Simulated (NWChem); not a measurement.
```csv
,SMILES,formula,geometry optimised at
A,[F][Ga]([Cl])[Cl],GaCl2F,PBE0/def2-SVP
B,C/C(F)=C(\F)Cl,C3H3ClF2,PBE0/def2-SVP
C,OB[SiH3],BSiH5O,PBE0/def2-SVP
D,C[Se]Cl,CH3ClSe,PBE0/def2-SVP
```

### Question
Rank by dipole moment, lowest first, as NWChem gives it at N12/6-31G*. Flexible species stand in one conformer each, which need not be the lowest.

### Answer
A (0.65 D), C (1.37 D), B (1.81 D), D (2.51 D)
